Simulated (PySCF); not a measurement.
Isomers of C6H7NO2S. Method used: PBE0-D3(BJ)/def2-SVP geometry optimisation, gas phase (PySCF 2.14.0). One conformer each; no zero-point energy, no entropy. No frequencies were run at this level. Point groups hold within 0.08 Å.

Task: Rank from lowest to highest electronic energy at this level (kcal/mol).
A. `[CH3:1][S:2](=[O:3])(=[O:4])[c:5]1[cH:6][cH:7][cH:8][cH:9][n:10]1` with C1–S2–C5–C6 138°
B. `[CH3:1][S:2](=[O:3])(=[O:4])[c:5]1[cH:6][cH:7][cH:8][n:9][cH:10]1` with C1–S2–C5–C6 95°

Result: A (0.0), B (0.8).

Neighbours under 2.5 kcal/mol apart (CS(=O)(=O)c1ccccn1 and CS(=O)(=O)c1cccnc1) can change places with a better method, another conformer or zero-point energy.

```
            SMILES      E (Eh)  E rel (kcal/mol)  dipole (D)  point group       A, B, C (MHz)
CS(=O)(=O)c1ccccn1  -835.10663               0.0        5.09           C1  2555, 851.8, 741.9
CS(=O)(=O)c1cccnc1  -835.10533               0.8        4.45           C1  2554, 831.1, 732.1
```

Task: How do the relative energies change in single points at PBE0/pcSseg-1 (no added dispersion term) on the same geometries?

Result: 
```tsv
SMILES	PBE0-D3(BJ)/def2-SVP (kcal/mol)	PBE0/pcSseg-1 (kcal/mol)	shift
CS(=O)(=O)c1ccccn1	0.0	0.0	0.0
CS(=O)(=O)c1cccnc1	0.8	1.0	+0.2
```

Each column counts from its own lowest isomer. The order is unchanged; the largest shift is 0.2 kcal/mol.

Task: As an exercise, what shares would exp(−E/RT) give at 500 K from these electronic energies alone (no entropy, no degeneracies)?

Result: RT = 0.994 kcal/mol: CS(=O)(=O)c1ccccn1 69.5 %, CS(=O)(=O)c1cccnc1 30.5 %.

Wall time of the runs with 17 atoms in the input: PBE0/pcSseg-1 NMR shielding (2 runs), 38 to 66 s each; PBE0-D3(BJ)/def2-SVP geometry optimisation (2 runs), 3.8 to 5.7 min each. They ran on one thread (processor not recorded). This isn't a like-for-like benchmark.
